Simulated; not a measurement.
Input:

Input:
```yaml
crystal:
  periodic: [false, false, false]
  atoms:
    - {symbol: C, position_ang: [-0.01202512, 0.01427588, -0.50049704]}
    - {symbol: N, position_ang: [0.01768870, -0.02099952, 0.73622056]}
    - {symbol: H, position_ang: [0.86542630, 0.31503146, -1.08858367]}
    - {symbol: H, position_ang: [-0.91709646, -0.25369010, -1.06197802]}
basis:
  gaussian:
    orbitals: aug-cc-pVDZ
magnetization: {spin_polarized: true, initial_magnetization: 1}
correlation: {method: ccsd_t, electrons: outside_noble_gas}
output: {forces: true}
```

Q: What final total energy does it print?

A: -93.75145 Eh (CCSD(T)/aug-cc-pVDZ). The basis has 64 functions.

The determinant is spin-contaminated: <S^2> is 0.93 against 0.75 for a pure state.
